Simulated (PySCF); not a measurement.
**The third ionisation energy along group 16**

Calculated with PySCF 2.14 from differences of total energies of unrestricted determinants, without spin-orbit coupling. Values in eV. The last column holds reference values (NIST; (s) semi-empirical, (t) theoretical, else measured). Unmarked ones compare directly (S terms, centres of terms, or small fine structure); those marked * lie between the lowest fine-structure levels and include a spin-orbit shift.

| element | configurations | MP2 (valence) | SCS-MP2 (valence) | CCSD(T) (valence) | LDA | PBE0 | r2SCAN | reference |
| --- | --- | --- | --- | --- | --- | --- | --- | --- |
| O (aug-cc-pVTZ, non-relativistic) | [He] 2s2 2p2 → [He] 2s2 2p1 | 54.965 | 54.821 | 54.761 | 55.387 | 55.275 | 55.576 | 54.936 (s) * |
| S (aug-cc-pV(T+d)Z, non-relativistic) | [Ne] 3s2 3p2 → [Ne] 3s2 3p1 | 34.636 | 34.541 | 34.713 | 34.876 | 34.876 | 35.030 | 34.86 ± 0.04 (s) * |
| Se (aug-cc-pVTZ-PP with ECP10MDF, ECP) | [Ar] 3d10 4s2 4p2 → [Ar] 3d10 4s2 4p1 | 31.393 | 31.317 | 31.451 | 31.643 | 31.554 | 31.783 | 31.697 ± 0.019 * |
| Po (aug-cc-pVTZ-PP with ECP60MDF, ECP) | [Xe] 4f14 5d10 6s2 6p2 → [Xe] 4f14 5d10 6s2 6p1 | 25.877 | 25.821 | 25.927 | 26.366 | 26.185 | 26.274 | 27.3 ± 0.7 (s) * |

Problem. Fill in the row of Te (aug-cc-pVTZ-PP with ECP28MDF, ECP) ([Kr] 4d10 5s2 5p2 → [Kr] 4d10 5s2 5p1).

Solution. MP2 (valence) 27.304; SCS-MP2 (valence) 27.241; CCSD(T) (valence) 27.362; LDA 27.714; PBE0 27.564; r2SCAN 27.708; reference 27.84 ± 0.04 * (eV).

For Po a determinant mixes LS terms or the coupling is close to jj, so these rows are model values.

"Valence" correlates the outer s and p shells and, in groups 3 to 12 and the f block, the outer d or f shell, open or full, or the next shell where the ion has no valence electron left; the wider scheme adds the next inner shell.
